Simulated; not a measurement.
Program: an electronic-structure code. Geometries: PBE0-D4/def2-TZVP. ΔE: electronic, gas phase. CCSD(T)/CBS adds triple-zeta CCSD(T) − MP2 to the extrapolated MP2 energy (def2 sets, frozen cores). This one scheme is used for every species. DFT in def2-TZVPP. B3LYP here is the variant with VWN-RPA as its local correlation; programs differ in this. For Br outer-core shells are correlated without core-valence functions, which leaves a few kJ/mol of doubt a bond. Scalar relativity is left out up to krypton. Each species was taken in one conformer, which may not be the lowest.

`CON` + `FC([SiH3])Br` → `CC(F)([SiH3])Br` + `NO`  (formal exchange of groups at a C–O bond)

```json
{"level": "PBE-D4", "ΔE (kJ/mol)": "-57.0", "difference from CCSD(T)/CBS": "6.1"}
{"level": "r2SCAN-D4", "ΔE (kJ/mol)": "-59.0", "difference from CCSD(T)/CBS": "4.1"}
{"level": "PBE0-D4", "ΔE (kJ/mol)": "-59.1", "difference from CCSD(T)/CBS": "4.0"}
{"level": "B3LYP-D4", "ΔE (kJ/mol)": "-53.7", "difference from CCSD(T)/CBS": "9.4"}
{"level": "ωB97M-V", "ΔE (kJ/mol)": "-59.4", "difference from CCSD(T)/CBS": "3.7"}
{"level": "B2PLYP", "ΔE (kJ/mol)": "-53.3", "difference from CCSD(T)/CBS": "9.8"}
{"level": "PBE", "ΔE (kJ/mol)": "-52.6", "difference from CCSD(T)/CBS": "10.5"}
{"level": "r2SCAN", "ΔE (kJ/mol)": "-57.8", "difference from CCSD(T)/CBS": "5.3"}
{"level": "B3LYP", "ΔE (kJ/mol)": "-46.6", "difference from CCSD(T)/CBS": "16.5"}
{"level": "HF/def2-TZVPP", "ΔE (kJ/mol)": "-42.9", "difference from CCSD(T)/CBS": "20.2"}
{"level": "MP2/def2-TZVPP", "ΔE (kJ/mol)": "-66.0", "difference from CCSD(T)/CBS": "-2.9"}
{"level": "SCS-MP2/def2-TZVPP", "ΔE (kJ/mol)": "-58.7", "difference from CCSD(T)/CBS": "4.4"}
{"level": "CCSD/def2-TZVPP", "ΔE (kJ/mol)": "-57.7", "difference from CCSD(T)/CBS": "5.4"}
{"level": "SCS-MP2/def2-QZVPP", "ΔE (kJ/mol)": "-60.4", "difference from CCSD(T)/CBS": "2.7"}
{"level": "MP2/CBS(def2)", "ΔE (kJ/mol)": "-69.4", "difference from CCSD(T)/CBS": "-6.3"}
{"level": "CCSD/CBS(def2)", "ΔE (kJ/mol)": "-61.1", "difference from CCSD(T)/CBS": "2.0"}
{"level": "CCSD(T)/CBS", "ΔE (kJ/mol)": "-63.1", "difference from CCSD(T)/CBS": "0"}
```

Largest T1 diagnostic among the species: 0.010.

The D4 term adds −7.1 kJ/mol with B3LYP and −3.9 kJ/mol with PBE0; it sums over pairs of atoms, weighted by their polarisabilities, and B3LYP, whose exchange is more repulsive, gets the larger term. In def2-TZVPP, CCSD(T) changes the Hartree–Fock value by −16.8 kJ/mol (the triples alone add −2.0 kJ/mol) and MP2 changes it by −23.0 kJ/mol.

CCSD(T)/CBS has its own doubt, a few kJ/mol and more with outer-core shells, so smaller differences from it don't rank the levels.

Wall-clock times of runs on species here (5 to 11 atoms): PBE-D4/def2-TZVPP single point (4 runs), 0.66 to 4.2 s each on 2 to 4 threads; B3LYP-D4/def2-TZVPP single point (4 runs), 0.76 to 11 s each on 2 to 4 threads; r2SCAN-D4/def2-TZVPP single point (4 runs), 1.1 to 9 s each on 2 to 4 threads; wB97M-V/def2-TZVPP single point (4 runs), 1.8 to 25 s each on 2 to 4 threads; PBE0-D4/def2-TZVP relaxation (4 runs), 3.8 to 22 s each on 2 to 4 threads, plus one NVIDIA H100 GPU for one of the runs; PBE0-D4/def2-TZVP vibrational analysis (2 runs), 9 to 54 s each on 2 threads. They ran on AMD EPYC 7R13 or Arm Neoverse V1. The hosts and some GPUs were shared, so the times are rough. The program was a development build.
